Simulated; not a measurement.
Input file:

```yaml
crystal:
  periodic: [false, false, false]
  atoms:
    - { symbol: W, position_ang: [0.0, 0.0, 0.0] }
    - { symbol: F, position_ang: [0.0, 0.0, 2.2] }
    - { symbol: F, position_ang: [1.85, 0.0, 0.0] }
    - { symbol: O, position_ang: [0.0, 1.94, 0.0] }
    - { symbol: H, position_ang: [-0.6343, 2.2771, -0.71] }
    - { symbol: F, position_ang: [-1.85, 0.0, 0.0] }
    - { symbol: F, position_ang: [0.0, -1.85, 0.0] }
    - { symbol: F, position_ang: [0.0, 0.0, -1.85] }
    - { symbol: Cl, position_ang: [1.7678, 1.8416, 0.8482] }
    - { symbol: H, position_ang: [0.8742, 0.9107, 2.0396] }
basis:
  gaussian: { orbitals: def2-SVP }
hamiltonian:
  xc: { name: BHLYP }
  dispersion: d4
relax:
  f_tol: 0.15
  max_steps: 25
  restrain:
    - { distance: [0, 8], at: 2.39, k: 30.0 }
    - { distance: [9, 1], at: 0.92, k: 30.0 }
    - { distance: [0, 1], at: 3.05, k: 30.0 }
    - { distance: [9, 8], at: 2.57, k: 30.0 }
```

Run as:

```bash
$ dft run input.yaml --threads 4 --pin off --max-ram 5120MiB --backend cpu --events-out ev --progress --plain --runs-dir out
```

Hardware: 4 threads of Arm Neoverse V2, on a shared host.

Roughly how long does this run take, and how much memory?

79 s, with a peak of 0.47 GiB, for 25 ionic steps.
